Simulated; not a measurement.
Total energies of Ag(CO)(SH) (CHAgOS) from the program at PBE-D4/def2-TZVP, gas phase (1 Eh = 27.2114 eV = 2625.5 kJ/mol). The reference geometry is relaxed at B3LYP-D4/def2-TZVP.

```csv
state,geometry,energy (Eh)
charge 0 singlet,reference,-658.93747
charge 1 doublet,reference,-658.62535
charge 1 doublet,relaxed at B3LYP-D4/def2-TZVP,-658.62505
free Ag atom (doublet),–,-146.98341
free C atom (triplet),–,-37.79597
free O atom (triplet),–,-75.00967
free S atom (triplet),–,-397.93833
free H atom (doublet),–,-0.49962
```

In the def2 sets Ag takes a core potential; there is no spin–orbit coupling.

(1) Work out the vertical ionisation energy to the doublet.

(2) How much does the charge 1 doublet relax, and what is the adiabatic ionisation energy?

(3) What is the binding energy per atom against free atoms?

(1) E(charge 1 doublet) − E(charge 0 singlet) = -658.62535 − (-658.93747) = 0.31212 Eh = 8.49 eV. For comparison, −ε of the highest occupied level is 5.34 eV at this level, 3.15 eV less.

(2) Relaxation: -658.62535 − (-658.62505) = -0.00030 Eh = -0.01 eV. Adiabatic ionisation energy: 0.31242 Eh = 8.50 eV, without zero-point energy. 

(3) Atoms: 1 × (-146.98341) + 1 × (-37.79597) + 1 × (-75.00967) + 1 × (-397.93833) + 1 × (-0.49962) = -658.22700 Eh. Binding: -658.22700 − (-658.93747) = 0.71047 Eh = 19.33 eV, or 3.87 eV for each of 5 atoms (no zero-point energy, no counterpoise term).

Cost: 3 timed runs behind this (PBE-D4/def2-TZVP single point; inputs of 5 atoms) needed 0.75 to 1.6 s of wall time each, on 4 threads of Arm Neoverse V2. Launch command: `dft run in.yaml --threads 4 --pin off --events-out ev --progress --plain --max-ram 3916MiB`. The hosts were shared with other jobs. The program was a development build.
